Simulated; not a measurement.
Abstraction of F: C2HF3Sn + Ge(CH3)F2 → C2HF2Sn + Ge(CH3)F3

Species: C2HF3Sn `C#[C][Sn]([F])([F])[F]`, singlet; Ge(CH3)F2, doublet; C2HF2Sn `C#[C][Sn]([F])[F]`, doublet; Ge(CH3)F3, singlet. A radical takes F: the energy is the difference in strength between the Sn–F bond broken and the Ge–F bond made.

Shapes, held fixed at every level: PBE0-D4/def2-TZVP. Programs: an electronic-structure code. The zero-point and thermal change to 298 K, harmonic and unscaled (PBE0-D4/def2-TZVP), is +1.6 kJ/mol.

```tsv
level	kind	ΔH(298 K) (kJ/mol)	less CCSD(T)/def2-TZVPP	core time (sum over the molecules)
MP2/def2-SVP	perturbation theory	-88.0	-3.5	–
HF/def2-SVP	Hartree–Fock	-94.1	-9.6	–
r2SCAN-D4/def2-TZVPP	meta-GGA	-81.0	+3.5	61 s
BHLYP-D4/def2-TZVPP	global hybrid	-81.8	+2.7	44 s
r2SCAN0-D4/def2-TZVPP	global hybrid	-84.1	+0.4	65 s
wB97M-V/def2-TZVPP	range-separated hybrid	-77.2	+7.3	2.1 min
CCSD(T)/def2-TZVPP	coupled cluster or CI	-84.5	0.0	35 min
```

The highest level, CCSD(T)/def2-TZVPP, gives ΔH(298 K) = -84.5 kJ/mol; the levels span -94.1 to -77.2. The column of differences is taken from that level and isn't an error. No measured value is set beside it here. Open shells run unrestricted. For atoms past krypton def2 sets carry core potentials with scalar relativity. Relativity is left out for Ge. Outer-core shells of Ge, Sn are correlated, in sets that cover them unevenly. Core time is wall time times threads, on shared x86 and Arm servers, and rough.

Cost: 28 timed runs behind this (inputs of 6 to 8 atoms) took 0.9 s to 6 min of wall time each (median 8 s), on 2 to 4 threads of various AMD EPYC, Arm Neoverse and Intel Xeon processors, plus one NVIDIA H100 GPU for one of the runs. The hosts and some GPUs were shared, and the program was a development build.
